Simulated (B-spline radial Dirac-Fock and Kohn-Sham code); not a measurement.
# X-ray scattering factor of Cf⁴⁶⁺

System: californium as Cf⁴⁶⁺, configuration [Kr] 4d10 4f6.

These are calculated numbers from a B-spline atomic structure program; the model is configuration-average Dirac-Fock orbitals. f₀ is the Fourier transform of the spherical electron density, S the Waller-Hartree incoherent function, and s = sin θ/λ. The electron scattering factor follows from the Mott-Bethe formula f_e = 0.023934 Å⁻¹·(Z − f₀)/s².

```csv
s (Å⁻¹),f₀,S,f_e (Å)
0,52.000,0.000,–
0.05,51.950,0.037,440.867
0.1,51.799,0.149,110.577
0.15,51.550,0.334,49.410
0.2,51.204,0.590,28.000
0.25,50.764,0.914,18.089
0.3,50.234,1.302,12.702
0.35,49.619,1.749,9.453
0.4,48.922,2.250,7.341
0.45,48.151,2.801,5.892
0.5,47.311,3.396,4.853
0.6,45.450,4.693,3.494
0.7,43.395,6.095,2.667
0.8,41.203,7.559,2.124
0.9,38.932,9.048,1.745
1,36.636,10.532,1.469
1.1,34.363,11.989,1.259
1.2,32.156,13.403,1.094
1.4,28.071,16.075,0.854
1.6,24.559,18.532,0.687
1.8,21.682,20.797,0.564
2,19.407,22.897,0.470
2.5,15.698,27.517,0.315
3,13.464,31.270,0.225
3.5,11.645,34.226,0.169
4,9.953,36.557,0.132
5,7.230,40.026,0.087
6,5.661,42.540,0.061
```

f₀ starts at the number of electrons, 52, and has fallen to half at s ≈ 1.52 Å⁻¹. The sum of ⟨r²⟩ over the electrons is 2.731 bohr². For an ion f_e diverges as s goes to zero, because of the net charge.
